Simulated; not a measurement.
[CuCl(CO)]4 cubane (Cu₄C₄Cl₄O₄). Charge 0, multiplicity 1. Geometry r2SCAN-D4/def2-SVP, basis def2-TZVP.

```json
{"run": "A", "HOMO (eV)": "-8.64", "LUMO (eV)": "-0.67"}
{"run": "B", "HOMO (eV)": "-7.34", "LUMO (eV)": "-1.74"}
{"run": "C", "HOMO (eV)": "-5.89", "LUMO (eV)": "-2.73"}
{"run": "D", "HOMO (eV)": "-9.83", "LUMO (eV)": "0.65"}
{"run": "E", "HOMO (eV)": "-6.12", "LUMO (eV)": "-2.59"}
{"run": "F", "HOMO (eV)": "-10.66", "LUMO (eV)": "1.95"}
```

LC-ωPBE has ω = 0.4 bohr⁻¹. Single mean-field runs in def2-TZVP are fitted with def2-universal-jkfit.

Question: The runs used BHLYP, HF, LC-ωPBE, PBE, PBE0, r2SCAN. Estimate which is which.

Answer: A BHLYP (50 % exact exchange); B PBE0 (25 % exact exchange); C PBE (0 % exact exchange); D LC-ωPBE (range-separated); E r2SCAN (0 % exact exchange); F HF (100 % exact exchange). Exact exchange lowers occupied and raises empty levels; among semilocal functionals meta-GGAs tend to open the gap a little, and such runs are hard to tell apart. The gap grows from 3.16 eV (PBE) to 12.61 eV (HF).

Run times: 6 timed runs behind this (inputs of 16 atoms) needed 6.5 to 14 s of wall time each (median 11 s), on one NVIDIA H100 GPU, with 2 threads of AMD EPYC 7R13. The hosts and some GPUs were shared, and the program was a development build.
